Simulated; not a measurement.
A nudged elastic band was laid between two geometries of C2H2SSi (6 atoms, charge 0, multiplicity 1).

Method: UKS B3LYP-D4/def2-mTZVP.

- movable images: 5
- climbing image: yes
- spring: 5.0 eV/Å²
- optimiser: quadratic models (default)
- start path: through a guess of the saddle point
- force threshold: 0.05 eV/Å
- iteration limit: 60
- end points: relaxed

First end point:

```xyz
6
Properties=species:S:1:pos:R:3
C -0.524 1.025 -0.199
Si -0.799 -0.291 0.967
C 0.591 -1.311 0.335
S 1.659 -2.391 0.046
H 0.243 1.068 -0.961
H -1.170 1.900 -0.188
```

Last end point:

```xyz
6
Properties=species:S:1:pos:R:3
C -1.088 1.137 0.254
Si 0.248 0.481 -0.553
C 0.770 -1.127 0.037
S 0.833 -2.448 0.863
H 1.001 1.077 -1.658
H -1.764 0.881 1.057
```

Problem. What changes between the two ends?

Solution. Bonds broken: C1–H5. Bonds formed: Si2–H5.

Problem. Give the energies along the band, and the barrier.

Solution. The forces met the threshold. The highest image is number 3 of 0 to 6, 3.15 eV above the first end and 1.16 eV above the last; the last end lies 1.99 eV above the first. Neighbouring images differ by up to 1.7 eV, so the band resolves the path poorly. A vibrational analysis at the climbing image gives one clearly imaginary mode, 918i cm⁻¹: a first-order saddle point.

```json
{"image": "0", "path coordinate (Å)": "0.00", "energy (eV)": "0.00", "C1–H5 (Å)": "1.08", "Si2–H5 (Å)": "2.58"}
{"image": "1", "path coordinate (Å)": "0.67", "energy (eV)": "0.13", "C1–H5 (Å)": "1.08", "Si2–H5 (Å)": "2.51"}
{"image": "2", "path coordinate (Å)": "1.34", "energy (eV)": "1.45", "C1–H5 (Å)": "1.17", "Si2–H5 (Å)": "1.99"}
{"image": "3", "path coordinate (Å)": "2.02", "energy (eV)": "3.15", "C1–H5 (Å)": "1.86", "Si2–H5 (Å)": "1.56"}
{"image": "4", "path coordinate (Å)": "2.97", "energy (eV)": "2.43", "C1–H5 (Å)": "2.60", "Si2–H5 (Å)": "1.47"}
{"image": "5", "path coordinate (Å)": "3.92", "energy (eV)": "2.17", "C1–H5 (Å)": "2.78", "Si2–H5 (Å)": "1.47"}
{"image": "6", "path coordinate (Å)": "4.88", "energy (eV)": "1.99", "C1–H5 (Å)": "2.83", "Si2–H5 (Å)": "1.46"}
```

Problem. What is the geometry of the highest image?

Solution. 
```xyz
6
Properties=species:S:1:pos:R:3
C -1.210 0.981 0.198
Si 0.486 0.403 0.211
C 0.633 -1.457 0.192
S 1.405 -2.767 0.522
H -0.014 0.769 -1.216
H -1.301 2.070 0.092
```

The band took 32 iterations and of the order of 15 core-minutes.

The run took 7.7 min on 2 threads of Intel(R) Xeon(R) Platinum 8488C (Sapphire Rapids), with other jobs on the host, peak memory 0.28 GiB.
